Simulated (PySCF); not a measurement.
Species: mesitaldehyde, C10H12O.
Numbering: `[CH3:1][c:2]1[cH:3][c:4]([CH3:5])[c:6]([CH:7]=[O:8])[c:9]([CH3:10])[cH:11]1` (hydrogens: H12, H13, H14 on C1; H15 on C3; H16, H17, H18 on C5; H19 on C7; H20, H21, H22 on C10; H23 on C11)

The same species was optimised twice, with GFN2-xTB and with PBE0-D3(BJ)/def2-SVP (PySCF), and the same property calculations (PySCF, gas phase) were run on both structures.

```json
{"coordinate": "C6–C7 (Å)", "GFN2-xTB": "1.462", "PBE0-D3(BJ)/def2-SVP": "1.475", "change": "+0.013"}
{"coordinate": "C2–C11 (Å)", "GFN2-xTB": "1.386", "PBE0-D3(BJ)/def2-SVP": "1.396", "change": "+0.010"}
{"coordinate": "C3–C4 (Å)", "GFN2-xTB": "1.384", "PBE0-D3(BJ)/def2-SVP": "1.393", "change": "+0.009"}
{"coordinate": "C9–C11 (Å)", "GFN2-xTB": "1.386", "PBE0-D3(BJ)/def2-SVP": "1.395", "change": "+0.009"}
{"coordinate": "C2–C3 (Å)", "GFN2-xTB": "1.390", "PBE0-D3(BJ)/def2-SVP": "1.397", "change": "+0.007"}
{"coordinate": "C6–C9 (Å)", "GFN2-xTB": "1.410", "PBE0-D3(BJ)/def2-SVP": "1.417", "change": "+0.007"}
{"coordinate": "C9–C10 (Å)", "GFN2-xTB": "1.492", "PBE0-D3(BJ)/def2-SVP": "1.499", "change": "+0.007"}
{"coordinate": "C4–C6 (Å)", "GFN2-xTB": "1.410", "PBE0-D3(BJ)/def2-SVP": "1.417", "change": "+0.007"}
{"coordinate": "C4–C5 (Å)", "GFN2-xTB": "1.501", "PBE0-D3(BJ)/def2-SVP": "1.506", "change": "+0.005"}
{"coordinate": "C1–C2 (Å)", "GFN2-xTB": "1.496", "PBE0-D3(BJ)/def2-SVP": "1.499", "change": "+0.003"}
{"coordinate": "C7=O8 (Å)", "GFN2-xTB": "1.210", "PBE0-D3(BJ)/def2-SVP": "1.210", "change": "0.000"}
{"coordinate": "C6–C9–C10 (°)", "GFN2-xTB": "121.8", "PBE0-D3(BJ)/def2-SVP": "122.8", "change": "+1.0"}
{"coordinate": "C4–C6–C7 (°)", "GFN2-xTB": "119.8", "PBE0-D3(BJ)/def2-SVP": "118.8", "change": "-1.0"}
{"coordinate": "C6–C7–O8 (°)", "GFN2-xTB": "127.1", "PBE0-D3(BJ)/def2-SVP": "126.2", "change": "-0.9"}
{"coordinate": "C6–C9–C11 (°)", "GFN2-xTB": "119.2", "PBE0-D3(BJ)/def2-SVP": "118.5", "change": "-0.7"}
{"coordinate": "C4–C6–C9 (°)", "GFN2-xTB": "119.4", "PBE0-D3(BJ)/def2-SVP": "120.0", "change": "+0.6"}
{"coordinate": "C2–C11–C9 (°)", "GFN2-xTB": "121.8", "PBE0-D3(BJ)/def2-SVP": "122.3", "change": "+0.5"}
{"coordinate": "C10–C9–C11 (°)", "GFN2-xTB": "119.0", "PBE0-D3(BJ)/def2-SVP": "118.7", "change": "-0.3"}
{"coordinate": "C7–C6–C9 (°)", "GFN2-xTB": "120.8", "PBE0-D3(BJ)/def2-SVP": "121.1", "change": "+0.3"}
{"coordinate": "C4–C6–C7–O8 (°)", "GFN2-xTB": "180", "PBE0-D3(BJ)/def2-SVP": "180", "change": "0"}
```

Rotational constants: A = 1697, B = 929.5, C = 607.2 MHz (GFN2-xTB) against A = 1670, B = 921.3, C = 600.4 MHz (PBE0-D3(BJ)/def2-SVP).

On the GFN2-xTB structure: HOMO (eV) -7.09 [PBE0/pcSseg-1]; LUMO (eV) -1.67 [PBE0/pcSseg-1]; dipole (D) 3.57 [PBE0/pcSseg-1]; GIAO shielding of C1 (ppm) 162.6 [PBE0/pcSseg-1]; GIAO shielding of C2 (ppm) 36.0 [PBE0/pcSseg-1]; GIAO shielding of C3/C11 (mean) (ppm) 51.6 [PBE0/pcSseg-1]; GIAO shielding of C4/C9 (mean) (ppm) 36.6 [PBE0/pcSseg-1]; GIAO shielding of C5/C10 (mean) (ppm) 162.0 [PBE0/pcSseg-1]; GIAO shielding of C6 (ppm) 55.9 [PBE0/pcSseg-1]; GIAO shielding of C7 (ppm) -9.2 [PBE0/pcSseg-1]; GIAO shielding of O8 (ppm) -352.1 [PBE0/pcSseg-1].

Problem. What do these properties become on the PBE0-D3(BJ)/def2-SVP structure?

Solution. 
```json
{"property": "HOMO (eV)", "level": "PBE0/pcSseg-1", "on GFN2-xTB": "-7.09", "on PBE0-D3(BJ)/def2-SVP": "-7.12", "change": "-0.03"}
{"property": "LUMO (eV)", "level": "PBE0/pcSseg-1", "on GFN2-xTB": "-1.67", "on PBE0-D3(BJ)/def2-SVP": "-1.69", "change": "-0.02"}
{"property": "dipole (D)", "level": "PBE0/pcSseg-1", "on GFN2-xTB": "3.57", "on PBE0-D3(BJ)/def2-SVP": "3.51", "change": "-0.06"}
{"property": "energy, GFN2-xTB geometry as zero (kcal/mol)", "level": "PBE0/pcSseg-1", "on GFN2-xTB": "0.0", "on PBE0-D3(BJ)/def2-SVP": "-0.5", "change": "-0.5"}
{"property": "GIAO shielding of C1 (ppm)", "level": "PBE0/pcSseg-1", "on GFN2-xTB": "162.6", "on PBE0-D3(BJ)/def2-SVP": "160.9", "change": "-1.7"}
{"property": "GIAO shielding of C2 (ppm)", "level": "PBE0/pcSseg-1", "on GFN2-xTB": "36.0", "on PBE0-D3(BJ)/def2-SVP": "35.0", "change": "-1.0"}
{"property": "GIAO shielding of C3/C11 (mean) (ppm)", "level": "PBE0/pcSseg-1", "on GFN2-xTB": "51.6", "on PBE0-D3(BJ)/def2-SVP": "48.6", "change": "-3.0"}
{"property": "GIAO shielding of C4/C9 (mean) (ppm)", "level": "PBE0/pcSseg-1", "on GFN2-xTB": "36.6", "on PBE0-D3(BJ)/def2-SVP": "35.6", "change": "-1.0"}
{"property": "GIAO shielding of C5/C10 (mean) (ppm)", "level": "PBE0/pcSseg-1", "on GFN2-xTB": "162.0", "on PBE0-D3(BJ)/def2-SVP": "160.2", "change": "-1.8"}
{"property": "GIAO shielding of C6 (ppm)", "level": "PBE0/pcSseg-1", "on GFN2-xTB": "55.9", "on PBE0-D3(BJ)/def2-SVP": "53.2", "change": "-2.7"}
{"property": "GIAO shielding of C7 (ppm)", "level": "PBE0/pcSseg-1", "on GFN2-xTB": "-9.2", "on PBE0-D3(BJ)/def2-SVP": "-10.0", "change": "-0.8"}
{"property": "GIAO shielding of O8 (ppm)", "level": "PBE0/pcSseg-1", "on GFN2-xTB": "-352.1", "on PBE0-D3(BJ)/def2-SVP": "-353.5", "change": "-1.4"}
```

The heavy atoms differ by 0.015 Å rms after alignment. Among bonds between heavy atoms C6–C7 changes most (+0.013 Å). Changes are differences of the printed values. Neither structure is proved a minimum here.

Conformer computed: `[CH3:1][c:2]1[cH:3][c:4]([CH3:5])[c:6]([CH:7]=[O:8])[c:9]([CH3:10])[cH:11]1`: C4–C6–C7–O8 180°.

Wall time of the runs with 23 atoms in the input: PBE0/pcSseg-1 NMR shielding (2 runs), 41 to 61 s each on 1 to 2 threads; PBE0-D3(BJ)/def2-SVP geometry optimisation, 3.9 min on 2 threads. They ran on Intel Xeon Platinum 8488C (where recorded). The times give a sense of scale, and aren't a controlled comparison. Some hosts were shared with other jobs, which can slow a run.
